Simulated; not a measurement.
Values are calculated unless marked as measured or tabulated.
Species: the californium ion Cf3+. Configuration: [Rn] 5f8 7s1 (not the ground configuration).

Level of theory: Dirac Kohn-Sham, PBE, spin-unpolarised, spherical densities, finite nucleus; open shells are shared between the two j in proportion to 2j + 1; Fermi nuclear charge, rms radius 5.84 fm (estimated from 0.836 A^(1/3) + 0.57 fm) (a radial shooting solver on a logarithmic mesh with Libxc functionals).

Energy parts (eV):
total: -899976.57
kinetic: 1142353.32
electron-nucleus: -2356901.32
Hartree: 329207.23
exchange-correlation: -14635.80

Orbitals (lengths in bohr, moments of r in powers of bohr; r(90%) holds 90 % of the orbital's charge):
| orbital | occ. | eigenvalue (eV) | <1/r> | r(90%) |
|---|---|---|---|---|
| 1s1/2 | 2 | -135144.0 | 137.7 | 0.0231 |
| 2s1/2 | 2 | -25896.19 | 35.37 | 0.0814 |
| 2p1/2 | 2 | -25062.88 | 35.41 | 0.0700 |
| 2p3/2 | 4 | -19797.22 | 24.53 | 0.0848 |
| 3s1/2 | 2 | -6694.885 | 12.77 | 0.198 |
| 3p1/2 | 2 | -6306.246 | 12.70 | 0.190 |
| 3p3/2 | 4 | -5072.985 | 9.809 | 0.217 |
| 3d3/2 | 4 | -4457.765 | 9.713 | 0.193 |
| 3d5/2 | 6 | -4217.160 | 9.171 | 0.201 |
| 4s1/2 | 2 | -1794.161 | 5.481 | 0.414 |
| 4p1/2 | 2 | -1613.908 | 5.376 | 0.414 |
| 4p3/2 | 4 | -1282.212 | 4.387 | 0.467 |
| 4d3/2 | 4 | -996.1790 | 4.213 | 0.471 |
| 4d5/2 | 6 | -936.6370 | 4.022 | 0.486 |
| 4f5/2 | 6 | -559.8759 | 3.779 | 0.482 |
| 4f7/2 | 8 | -543.5548 | 3.707 | 0.489 |
| 5s1/2 | 2 | -437.2135 | 2.479 | 0.831 |
| 5p1/2 | 2 | -363.5637 | 2.369 | 0.864 |
| 5p3/2 | 4 | -279.0841 | 1.994 | 0.978 |
| 5d3/2 | 4 | -170.7411 | 1.778 | 1.09 |
| 5d5/2 | 6 | -158.0953 | 1.703 | 1.13 |
| 6s1/2 | 2 | -89.8967 | 1.057 | 1.81 |
| 6p1/2 | 2 | -67.2696 | 0.9492 | 2.01 |
| 6p3/2 | 4 | -52.6028 | 0.7947 | 2.33 |
| 5f5/2 | 3.42857 | -40.1101 | 1.225 | 1.68 |
| 5f7/2 | 4.57143 | -38.2691 | 1.194 | 1.73 |
| 7s1/2 | 1 | -25.8545 | 0.4358 | 4.13 |

The highest occupied level is 7s1/2 at -25.855 eV. The electron density at the nucleus is 1.028e+07 e/bohr^3. The density falls to 0.001 e/bohr^3 at r = 3.99 bohr.

Time and hardware: the calculation behind this took 0.22 s of wall time on one thread (processor not recorded).
